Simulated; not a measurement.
Reactions of `B[CH]([SiH3])[ZnH]`.

Isolated molecules relaxed with PBE0-D4/def2-TZVP; ΔE leaves out vibrations. CCSD(T)/CBS adds triple-zeta CCSD(T) − MP2 to the extrapolated MP2 energy (def2 sets, frozen cores). This one scheme is used for every species. Double bonds are as drawn, so ΔE can hold a change between cis and trans. Scalar relativity is left out up to krypton. One conformer a species, not always the lowest.

Question: Order these by ΔE at CCSD(T)/CBS, lowest first. (Estimate.)
A. `B[CH]([SiH3])[ZnH]` + `[SiH3]Cl` → `Cl[SiH2][ZnH]` + `BC[SiH3]`
B. `B[CH]([SiH3])[ZnH]` + `C/C=C(\F)OC` → `C/C=[C](/F)[ZnH]` + `BC([SiH3])OC`
C. `B[CH]([SiH3])[ZnH]` + H–F → `[F][ZnH]` + `BC[SiH3]`
D. `B[CH]([SiH3])[ZnH]` + `BS` → `B[S][ZnH]` + `BC[SiH3]`
E. `B[CH]([SiH3])[ZnH]` + `O[SiH2][SiH2][SiH2]Cl` → `O[SiH2][SiH2][ZnH]` + `BC([SiH3])[SiH2]Cl`

Answer: D (-61.8 kJ/mol), C (-53.0 kJ/mol), E (-12.9 kJ/mol), A (+17.5 kJ/mol), B (+110.4 kJ/mol).

Largest T1 diagnostic: 0.018, for `[F][ZnH]`.

Wall times of runs on species here: PBE0-D4/def2-TZVP vibrational analysis (9 runs), 1.2 s to 3 min each. They ran on 2 to 4 threads of various AMD EPYC and Arm Neoverse processors (where recorded). Some shared hosts; development build.
